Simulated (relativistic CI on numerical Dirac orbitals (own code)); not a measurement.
**Energy levels of Cm⁴³⁺**

Computed by Dirac-Coulomb-Breit CI, KLI orbitals optimised for each configuration, a model potential for QED, unscaled Slater integrals (own radial code, finite nucleus).

CI space (outside the closed core [Ar] 3d10 4p6 4d10): 4s2 4f7, 4s2 4f6 5s, 4s2 4f5 5s2, 4s 4f8, 4f9, 4f7 5s2. Levels of other configurations are missing.

The lowest level is 4s2 4f7 6P°_7/2, with 23 % of that term; Hund's rules for 4s2 4f7 give 8S° with J = 7/2, of which the calculation keeps J, while another term leads.

```
No.  Configuration  Term     J   E (eV)   %  Landé g  Lifetime (s)
  1        4s2 4f7   6P°   7/2   0.0000  23    1.434              
  2        4s2 4f7   8S°   7/2  10.4299  28    1.277      2.98e-05
  3        4s2 4f7   4D°   5/2  17.0347  20    1.297      1.40e-05
  4        4s2 4f7   4H°   9/2  17.2795  23    1.124      3.27e-05
  5        4s2 4f7   4K°  17/2  18.8016  31    1.106              
  6        4s2 4f7   4H°   7/2  20.1120  15    1.164      4.89e-05
  7        4s2 4f7   4H°  11/2  20.8752  18    1.086      1.97e-03
  8        4s2 4f7   6P°   3/2  21.5085  27    1.799      7.19e-04
  9        4s2 4f7   4H°  13/2  21.7210  20    1.084      1.72e-01
 10        4s2 4f7   6F°   9/2  23.1632  14    1.135      1.65e-04
 11        4s2 4f7   6I°  15/2  23.7940  24    1.127      9.11e-04
 12        4s2 4f7   4D°   7/2  26.0800  22    1.264      1.24e-05
 13        4s2 4f7   6D°   5/2  26.2897  18    1.096      5.57e-05
 14        4s2 4f7   6G°  11/2  26.4283  21    1.166      6.51e-04
 15        4s2 4f7   4H°  13/2  28.4021  20    1.136      8.30e-04
 16        4s2 4f7   4G°   7/2  29.4640  20    1.058      1.06e-04
 17        4s2 4f7   4D°   3/2  29.5121  31    0.842      1.32e-04
 18        4s2 4f7   6D°   9/2  30.4035  26    1.193      1.91e-05
 19        4s2 4f7   6I°  17/2  31.5905  36    1.064      2.56e-05
 20        4s2 4f7   4D°   1/2  31.9152  56    0.381      4.08e-03
 21        4s2 4f7   6P°   5/2  32.4603  38    1.322      9.12e-06
 22        4s2 4f7   6I°  11/2  32.6837  38    1.113      2.58e-05
 23        4s2 4f7   2G°   9/2  32.8065  21    1.038      1.59e-04
 24        4s2 4f7   6D°   7/2  33.2677  26    1.087      1.53e-05
 25        4s2 4f7   6I°  13/2  33.8953  42    1.104      3.71e-05
 26        4s2 4f7   6I°  15/2  34.4101  32    1.113      3.50e-05
 27        4s2 4f7   6D°   3/2  34.8578  20    1.422      1.23e-05
 28        4s2 4f7   6D°   1/2  35.3329  57    2.149      1.74e-05
 29        4s2 4f7   4N°  19/2  35.5998  34    1.045      5.51e-05
 30        4s2 4f7   2O°  23/2  35.6035  41    1.052              
 31        4s2 4f7   2F°   5/2  36.3505  30    0.848      7.23e-05
 32        4s2 4f7   4H°  13/2  36.8400  28    1.075      2.37e-05
 33        4s2 4f7   4G°   9/2  36.9531  22    1.108      2.33e-05
 34        4s2 4f7   4K°  11/2  37.4702  26    1.060      1.56e-05
 35        4s2 4f7   6G°   7/2  37.5095  31    1.108      1.03e-05
 36        4s2 4f7   4N°  21/2  37.9756  37    1.047      6.29e-03
 37        4s2 4f7   4L°  15/2  38.5139  36    1.028      2.62e-05
 38        4s2 4f7   6P°   3/2  38.5376  24    1.492      1.66e-05
 39        4s2 4f7   4H°  11/2  39.0578  35    1.080      2.99e-05
 40        4s2 4f7   6D°   5/2  39.3920  19    0.968      2.40e-05
 41        4s2 4f7   6G°   9/2  39.7842  22    1.074      2.07e-05
 42        4s2 4f7   6F°   5/2  40.4170  32    1.089      1.85e-05
 43        4s2 4f7   6G°  11/2  40.5623  23    1.065      2.31e-05
 44        4s2 4f7   4G°   7/2  40.8071  34    0.983      2.96e-05
 45        4s2 4f7   2K°  15/2  40.9011  24    1.067      2.67e-05
```

Energies count from the lowest computed level; ° marks odd parity; lifetimes are radiative, by E1, M1, E2, M2 decay to levels of this space only; some are left blank where a channel outside the calculation adds to the decay or the decay crosses a small, uncertain gap.

The mean weight of the leading LS term, summed over parents, in these 45 levels is 28 %, and that of the leading jj configuration (from the same eigenvectors) 81 %, so jj coupling describes them better and the LS labels are nominal.

At this charge energies of transitions that change n are usually good to better than 1 %, and those within a shell (Δn = 0) to a few per cent.

LS names give the leading component of a level, which can be under half, so a name can repeat, a term be missing and a line seem to break the LS rules.

The run behind this took 1.1 s of wall time on one thread (processor not recorded).
